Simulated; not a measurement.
Program: an electronic-structure code. Geometries: PBE0-D4/def2-TZVP. ΔE: electronic, gas phase. CCSD(T)/CBS is the MP2 limit (def2-TZVPP, def2-QZVPP) plus CCSD(T) − MP2 in def2-TZVPP, frozen cores. DFT in def2-TZVPP. B3LYP here is the variant with VWN-RPA as its local correlation; programs differ in this. Scalar relativity is left out up to krypton. Each species was taken in one conformer, which may not be the lowest.

Reaction (redistribution): `O[SiH2]BO[SiH3]` + `C#[C][ZnH]` → `O[SiH2][BH][ZnH]` + `C#CO[SiH3]`

Is it downhill or uphill in electronic energy at CCSD(T)/CBS, and by how much? (An estimate is asked.)

The calculation gave: Uphill: ΔE = +285.7 kJ/mol.

What do these levels give: PBE0-D4, B3LYP-D4, PBE, B3LYP, HF/def2-TZVPP, HF/CBS(def2)? (Estimate.)

The calculation gave: PBE0-D4 263.9, B3LYP-D4 273.6, PBE 258.7, B3LYP 275.0, HF/def2-TZVPP 291.3, HF/CBS(def2) 291.8 kJ/mol.

Largest T1 diagnostic among the species: 0.016.

From PBE to PBE0 (25 % exact exchange), in def2-TZVPP and without D4, ΔE moves by +5.8 kJ/mol.

Wall times of runs on species here (5 to 12 atoms): PBE0-D4/def2-TZVPP single point (4 runs), 1.4 to 3.7 s each; CCSD(T)/def2-TZVPP single point (2 runs), 42 s to 3.8 min each. They ran on 2 to 4 threads of various Arm Neoverse and Intel Xeon processors. The hosts were shared, so the times are rough. The program was a development build.
